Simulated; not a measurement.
All-electron atom: Er in [Kr] 4d10 4f12 5s2 5p5 6s2 5f1 (not the ground configuration). Calculated with a radial shooting solver on a logarithmic mesh with Libxc functionals: scalar-relativistic Kohn-Sham, PBEsol, spin-polarised, spherical densities, point nucleus; open shells are filled with parallel spins first (spin-orbit coupling, left out, can overturn this in heavy ions).

Unscreened Slater integrals over Kohn-Sham orbitals (cm^-1). They are taken over the spin-up orbitals.

| integral | value |
|---|---|
| F0(5f,5f) | 12090 |
| F2(5f,5f) | 7066.3 |
| F4(5f,5f) | 4836.0 |
| F6(5f,5f) | 3626.4 |
| F0(5f,6s) | 14782 |
| G3(5f,6s) | 135.50 |
| F0(5f,4f) | 14803 |
| F2(5f,4f) | 96.043 |
| F4(5f,4f) | 8.0554 |
| F6(5f,4f) | 3.7752 |
| G0(5f,4f) | 7.7973 |
| G2(5f,4f) | 6.1722 |
| G4(5f,4f) | 4.1441 |
| G6(5f,4f) | 3.0394 |
| F0(5f,5p) | 14798 |
| F2(5f,5p) | 255.35 |
| G2(5f,5p) | 4.2390 |
| G4(5f,5p) | 3.1391 |
| F0(6s,6s) | 58718 |
| F0(6s,4f) | 76370 |
| G3(6s,4f) | 2936.6 |
| F0(6s,5p) | 72672 |
| G1(6s,5p) | 5893.8 |
| F0(4f,4f) | 257740 |
| F2(4f,4f) | 119450 |
| F4(4f,4f) | 74363 |
| F6(4f,4f) | 53338 |
| F0(4f,5p) | 162390 |
| F2(4f,5p) | 55550 |
| G2(4f,5p) | 29967 |
| G4(4f,5p) | 22808 |
| F0(5p,5p) | 135640 |
| F2(5p,5p) | 72966 |

Derived for the open shells (J is the average intra-shell exchange parameter used in DFT+U). 4f: F4/F2 = 0.623, F6/F2 = 0.447, J = (286 F2 + 195 F4 + 250 F6)/6435 = 9635 cm^-1. 5p: J = F2/5 = 14590 cm^-1. 5f: F4/F2 = 0.684, F6/F2 = 0.513, J = (286 F2 + 195 F4 + 250 F6)/6435 = 601.5 cm^-1.

Timing: the calculation behind this needed 0.4 s (wall time) on one thread (processor not recorded).
